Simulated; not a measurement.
All-electron atom: Pd2+ in [Kr] 4d7 4f1 (not the ground configuration).

Method: Dirac Kohn-Sham, OLYP, spin-unpolarised, spherical densities, point nucleus; open shells are shared between the two j in proportion to 2j + 1; computed with a radial shooting solver on a logarithmic mesh with Libxc functionals.

Energy parts (Ry):
total: -10093.83460
kinetic: 10543.65025
electron-nucleus: -24356.49306
Hartree: 4009.28211
exchange-correlation: -290.27390

Orbitals (lengths in bohr, moments of r in powers of bohr; <r^-3> diverges for s and p1/2; r(90%) holds 90 % of the orbital's charge):
orbital      occ.  eigenvalue (Ry)      <r^4>      <r>   <r^-3>  r(90%)
1s1/2           2        -1777.662  4.885e-06  0.03186        -  0.0571
2s1/2           2        -261.9962  0.0008732   0.1380        -   0.214
2p1/2           2        -243.2371  0.0005708   0.1171        -   0.192
2p3/2           4        -231.5248  0.0006540   0.1221     3251   0.198
3s1/2           2        -49.44147    0.04148   0.3788        -   0.558
3p1/2           2        -42.03902    0.04137   0.3708        -   0.559
3p3/2           4        -39.99291    0.04615   0.3816    577.2   0.575
3d3/2           4        -26.90443    0.04264   0.3549    88.09   0.563
3d5/2           6        -26.49530    0.04415   0.3584    83.14   0.568
4s1/2           2         -8.85417      1.477   0.9376        -    1.36
4p1/2           2         -6.54261      2.050    1.003        -    1.48
4p3/2           4         -6.20527      2.295    1.032    95.27    1.52
4d3/2         2.8         -2.67105      7.007    1.293    9.420    2.00
4d5/2         4.2         -2.62841      7.301    1.306    8.825    2.02
5s1/2           0         -1.82726      67.58    2.449        -    3.53
5p1/2           0         -1.33978      133.0    2.878        -    4.21
5p3/2           0         -1.30185      146.8    2.953    10.75    4.32
5d3/2           0         -0.72055      703.6    4.400   0.7715    6.38
5d5/2           0         -0.71706      717.7    4.424   0.7332    6.41
4f5/2    0.428571         -0.45230       1827    5.440  0.02684    8.16
4f7/2    0.571429         -0.45226       1828    5.441  0.02673    8.17
5f5/2           0         -0.26408      19970    10.20  0.01664    14.6
5f7/2           0         -0.26405      19980    10.20  0.01654    14.6

The highest occupied level is 4f7/2 at -6.153 eV. The configuration is held as typed, so some empty levels lie below it. Summed over all electrons, <r^2> = 60.01 bohr^2, which gives a Langevin (diamagnetic) susceptibility term of -47.5 x 10^-6 cm^3/mol. The density falls to 0.001 e/bohr^3 at r = 3.84 bohr.

Time and hardware: the run behind this needed 0.25 s (wall time) on one thread (processor not recorded).
